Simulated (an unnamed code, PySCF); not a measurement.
Molecule: B₂H₃, net charge -1, singlet state. 
Structure (B3LYP-D3(BJ)/def2-TZVP (unnamed code) minimum search):
```
B
H 1 1.2141
H 1 1.2141 2 116.07
B 1 1.5222 2 121.97 3 -180.00
H 4 1.1910 3 154.56 1 -180.00
```
Charge -1, spin multiplicity 1.

Total electronic energies in hartree. Conventions: valence correlation only, UHF/UKS for unpaired electrons, spin-orbit terms neglected. Non-relativistic. FCI takes restricted orbitals. Basis-set limits of correlation are two-point, X^-3; Hartree-Fock from the larger set.

```csv
level,program,energy (Eh)
HF/cc-pVDZ,unnamed code,-51.00327
BP86/def2-TZVPD,PySCF,[?]
TPSS-D3(BJ)/def2-TZVPD,PySCF + dftd3,-51.46692
PBE0-D3(BJ)/def2-TZVP,unnamed code + dftd3,[?]
BHLYP-D3(BJ)/def2-TZVPD,unnamed code + dftd3,[?]
MP2/cc-pVTZ,unnamed code,-51.24977
CCSD(T)/def2-SVPD,unnamed code,-51.20195
FCI/STO-3G,unnamed code,-50.31698
"CCSD(T)/CBS(def2-TZVPPD,def2-QZVPPD)",unnamed code,-51.3177
```

Task: Complete the blanks.

Result: 
- BP86/def2-TZVPD, energy (Eh): -51.44265
- PBE0-D3(BJ)/def2-TZVP, energy (Eh): -51.36301
- BHLYP-D3(BJ)/def2-TZVPD, energy (Eh): -51.41418
